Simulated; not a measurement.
Input and output for C2H8AlClSi (`[AlH2][CH2][SiH2]CCl`).

```yaml
crystal:
  periodic: [false, false, false]
  atoms:
    - {symbol: Al, position_ang: [-0.697909, 2.176454, 1.299409]}
    - {symbol: C, position_ang: [-0.818461, 0.411513, 0.483910]}
    - {symbol: Si, position_ang: [0.780592, -0.253529, -0.185004]}
    - {symbol: C, position_ang: [0.557010, -1.894457, -1.091518]}
    - {symbol: Cl, position_ang: [-0.591907, -1.690669, -2.444908]}
    - {symbol: H, position_ang: [-0.434520, 2.309731, 2.859238]}
    - {symbol: H, position_ang: [-0.856280, 3.474059, 0.400391]}
    - {symbol: H, position_ang: [-1.201279, -0.306370, 1.218576]}
    - {symbol: H, position_ang: [-1.520530, 0.454066, -0.357679]}
    - {symbol: H, position_ang: [1.400858, 0.705899, -1.139242]}
    - {symbol: H, position_ang: [1.752466, -0.497707, 0.921329]}
    - {symbol: H, position_ang: [0.154116, -2.668640, -0.437124]}
    - {symbol: H, position_ang: [1.496342, -2.255050, -1.512577]}
basis:
  gaussian: {orbitals: def2-mTZVPP}
hamiltonian: {xc: {name: PBE-QIDH}}
scf: {lower_state_search: full}
output: {forces: true}
```

```sh
$ dft run in.yaml --threads 4 --pin off --events-out ev --progress --plain --max-ram 10444MiB
```

It prints (some lines left out):

```
Functional definition: PBE-QIDH
1429 factors; integrals over basis functions are off by at most 1.7e-3 eV
mean field evaluation 1: about -29171.4680 eV, gradient 3.6e1 eV
mean field evaluation 2: about -29171.4942 eV, gradient 3.6e1 eV
mean field evaluation 4: about -29174.5667 eV, gradient 2.8e0 eV
mean field evaluation 8: about -29174.5928 eV, gradient 1.2e-1 eV
mean field evaluation 16: about -29174.5928 eV, gradient 3.3e-5 eV
mean field -29174.59282882 eV, -1072.1465112098 hartree, gradient 8.8e-6 eV, S^2 0.000000; 0 other end points of the search recorded, 0 dependent functions left out
17 core orbitals not correlated: weight in the atoms' cores, before any rotation towards them, 1.000 or more for the frozen orbitals, at most 0.000 for the correlated occupied ones
reference -29174.59284574 eV, -1072.1465118315 hartree; 15, 15 occupied and 122, 122 virtual orbitals, 1429 factors
second order -19.23869617 eV of doubles, -0.00000000 eV of singles
Total energy: -29181.00574446 eV, -1072.3821815128 hartree
Atom 0 at    -0.697909     2.176454     1.299409 Å, force     0.015720     0.118593     0.054829 eV/Å
Atom 1 at    -0.818461     0.411513     0.483910 Å, force    -0.089006    -0.071936    -0.017308 eV/Å
Atom 2 at     0.780592    -0.253529    -0.185004 Å, force     0.108650     0.071618     0.013751 eV/Å
Atom 3 at     0.557010    -1.894457    -1.091518 Å, force     0.196241    -0.128355     0.202770 eV/Å
Atom 4 at    -0.591907    -1.690669    -2.444908 Å, force    -0.087061     0.009287    -0.112447 eV/Å
Atom 5 at    -0.434520     2.309731     2.859238 Å, force    -0.023755    -0.003484    -0.136003 eV/Å
Atom 6 at    -0.856280     3.474059     0.400391 Å, force     0.013798    -0.108572     0.085777 eV/Å
Atom 7 at    -1.201279    -0.306370     1.218576 Å, force     0.049931     0.079261    -0.110069 eV/Å
Atom 8 at    -1.520530     0.454066    -0.357679 Å, force     0.091763    -0.026778     0.105704 eV/Å
Atom 9 at     1.400858     0.705899    -1.139242 Å, force    -0.071359    -0.121082     0.115669 eV/Å
Atom 10 at     1.752466    -0.497707     0.921329 Å, force    -0.113280     0.025431    -0.139145 eV/Å
Atom 11 at     0.154116    -2.668640    -0.437124 Å, force     0.053023     0.110097    -0.110037 eV/Å
Atom 12 at     1.496342    -2.255050    -1.512577 Å, force    -0.144665     0.045920     0.046508 eV/Å
Dipole moment:     0.055474    -0.117166     0.292965 e Å
```

Hardware: 4 threads of an AMD EPYC 7571 on a shared host. Wall time 18 s, peak host memory 0.56 GiB.
